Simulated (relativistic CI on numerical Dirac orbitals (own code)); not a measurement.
# Sensitivity of the levels of Hs82+ to α and to the nuclear radius

These numbers are calculated, not measured: Dirac-Coulomb-Breit CI, separate exchange-only KLI orbitals for each configuration, derivatives by finite differences, unscaled Slater integrals, QED left out (own radial code, finite nucleus).

Configuration list (outside the closed core [Ne]): 3s²3p⁶3d⁸, 3s²3p⁵3d⁹, 3s²3p⁴3d¹⁰, 3s3p⁶3d⁹, 3p⁶3d¹⁰, 3s3p⁵3d¹⁰, 3s²3p⁶3d⁷4s, 3s²3p⁶3d⁷4p. Levels of other configurations are missing.

With x = (α/α₀)² − 1 an excitation energy changes as ω = ω₀ + qx; K = 2q/ω₀ is the relative enhancement. Terms are leading LS components, so labels can repeat. The field-shift factor is F = δν/δ⟨r²⟩ for the transition from the lowest level.

Lowest level 3s²3p⁶3d⁸ ³F4.

```tsv
Level	ω₀ (cm⁻¹)	q (cm⁻¹)	K	F (GHz/fm²)
3s²3p⁶3d⁸ ¹D2	126928	21220	0.334	3.52
3s²3p⁶3d⁸ ¹S0	415505	58140	0.28	22.2
3s²3p⁶3d⁸ ³F3	3239326	3.423e+06	2.11	703
3s²3p⁶3d⁸ ³P2	3369854	3.432e+06	2.04	705
3s²3p⁶3d⁸ ¹G4	3415387	3.401e+06	1.99	709
3s²3p⁶3d⁸ ³P1	3453130	3.46e+06	2	713
3s²3p⁶3d⁸ ³F2	6573378	6.853e+06	2.09	1410
3s²3p⁶3d⁸ ³P0	6906484	6.894e+06	2	1420
3s²3p⁵3d⁹ ³F°4	8193583	3.936e+06	0.961	1340
3s²3p⁵3d⁹ ¹D°2	8333761	3.962e+06	0.951	1340
3s²3p⁵3d⁹ ³D°3	8546208	3.976e+06	0.93	1360
3s²3p⁵3d⁹ ¹P°1	8696802	4.002e+06	0.92	1300
3s²3p⁵3d⁹ ³D°2	11632167	7.374e+06	1.27	2050
3s²3p⁵3d⁹ ³F°3	11748016	7.366e+06	1.25	2040
3s²3p⁵3d⁹ ³P°0	11749709	7.405e+06	1.26	2050
3s²3p⁵3d⁹ ³P°1	11754902	7.384e+06	1.26	2050
3s²3p⁴3d¹⁰ ³P2	16820958	7.919e+06	0.942	2620
3s²3p⁴3d¹⁰ ¹S0	17101635	7.944e+06	0.929	2640
3s²3p⁵3d⁹ ³P°2	26502940	3.449e+07	2.6	-41800
3s²3p⁵3d⁹ ³F°3	26573334	3.447e+07	2.59	-41700
3s²3p⁵3d⁹ ³F°2	29514160	3.783e+07	2.56	-41000
3s²3p⁵3d⁹ ³D°1	29995742	3.801e+07	2.53	-41300
3s3p⁶3d⁹ ³D3	30139720	3.534e+07	2.34	-223000
```

At this charge energies of transitions that change n are usually good to better than 1 %, and those within a shell (Δn = 0) to a few per cent.
